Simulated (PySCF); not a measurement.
dimethyl selenide (C2H6Se), singlet, at a GFN2-xTB geometry; HF/6-31G** (PySCF).

A correct input:

Input for PySCF:
```python
from pyscf import gto, scf

mol = gto.Mole()
mol.atom = '''
    C     1.427456   -0.352530    0.804101
    Se    0.018572    0.177668   -0.439477
    C    -1.491744   -0.262468    0.717145
    H     1.320476   -1.409446    1.036687
    H     2.381536   -0.173149    0.317011
    H     1.351604    0.247522    1.707869
    H    -1.464083   -1.323538    0.953742
    H    -2.402307   -0.025560    0.174512
    H    -1.432956    0.333430    1.624923
'''
mol.basis = '6-31g**'
mol.charge = 0
mol.spin = 0
mol.verbose = 4
mol.build()

mf = scf.RHF(mol)
mf.kernel()
mf.analyze()
```

It converges to -2478.76738 Eh.

Edit:
```diff
 mol.atom = '''
-    C     1.427456   -0.352530    0.804101
-    Se    0.018572    0.177668   -0.439477
-    C    -1.491744   -0.262468    0.717145
-    H     1.320476   -1.409446    1.036687
-    H     2.381536   -0.173149    0.317011
-    H     1.351604    0.247522    1.707869
-    H    -1.464083   -1.323538    0.953742
-    H    -2.402307   -0.025560    0.174512
-    H    -1.432956    0.333430    1.624923
+C     1.42745564   -0.35252996    0.80410118
+Se    0.01857231    0.17766848   -0.43947715
+C    -1.49174355   -0.26246801    0.71714532
+H     1.32047632   -1.40944573    1.03668694
+H     2.38153568   -0.17314924    0.31701118
+H     1.35160354    0.24752203    1.70786870
+H     1.35160354    0.24752203    1.70786870
+H    -1.46408325   -1.32353763    0.95374167
+H    -2.40230747   -0.02556005    0.17451211
+H    -1.43295603    0.33343014    1.62492343
 '''
```

**Question.** Predict the outcome of the edited job.

**Answer.** The line of atom 6 was pasted twice. The program stops before any SCF cycle: `RuntimeError: Electron number 53 and spin 0 are not consistent`.

Edit:
```diff
 mol.spin = 0
+mol.max_memory = 4
 mol.build()
```

**Question.** Predict the outcome of the edited job.

**Answer.** max_memory was typed in GB, but PySCF reads MB. The program accepts it and gives the same energy as the correct input, -2478.76738 Eh, but the job runs several times slower (rough timing): with only 4 MB allowed, the two-electron integrals are recomputed in each cycle instead of being kept in memory.

Edit:
```diff
 mf = scf.RHF(mol)
+mf.max_cycle = 4
 mf.kernel()
```

**Question.** What happens when this is run?

**Answer.** max_cycle is too small for the SCF. The run doesn't converge: `SCF not converged.`.

Edit:
```diff
 mol.spin = 0
+mol.unit = 'Bohr'
 mol.build()
```

**Question.** Predict the outcome of the edited job.

**Answer.** unit='Bohr' was typed over coordinates in ångström. The run ends without an error, but with the wrong result: -2472.08731 Eh against -2478.76738 Eh for the correct input (6.68 Eh). Signs: nuclear repulsion 352.14 Eh in place of 186.34 Eh.
